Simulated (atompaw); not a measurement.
# Ru: PAW (atompaw) pseudisation with PBEsol, scalar-relativistic reference atom.

```
Element                 : Ru
Generator               : atompaw 4.2.0.5
Type                    : PAW
Functional              : PBEsol
Relativity              : scalar-relativistic
Frozen core             : [Kr]
Valence charge          : 8
Reference configuration : 4d6 5s0 5p0 (charge +2)
Partial waves           : 5s (bound, empty): rc 1.90 bohr; 5s channel at 2.05 Ry: rc 3.00 bohr; 5p (bound, empty): rc 3.00 bohr; 5p channel at 0.05 Ry: rc 3.00 bohr; 4d (bound): rc 3.00 bohr; 4d channel at 0.2 Ry: rc 1.75 bohr
Local potential         : troulliermartins scheme with l = 3 at 0 Ry, radius 2.20 bohr
Core correction         : smooth core density matched at 1.60 bohr
Augmentation charge     : gaussian compensation charge, radius 2.20 bohr; PAW radius 3.00 bohr; waves and projectors: custom rrkj gramschmidtortho
```

All-electron outer shells of the reference configuration (PBEsol, scalar-relativistic, ld1.x):

```csv
shell,level (eV),outermost node (bohr),outermost maximum (bohr)
4p,-66.36,0.49,0.98
4d,-24.13,0.48,1.20
5s,-18.99,1.22,2.41
5p,-13.31,1.37,2.90
```

(1) Does the generator finish with these settings?

## Answers

(1) No. atompaw 4.2.0.5 stopped with "atompaw: The overlap operator has at least one negative eigenvalue!": the overlap operator built from these waves and projectors is not positive definite.

The atompaw run behind this lasted 1 s of wall time on one thread (processor not recorded).
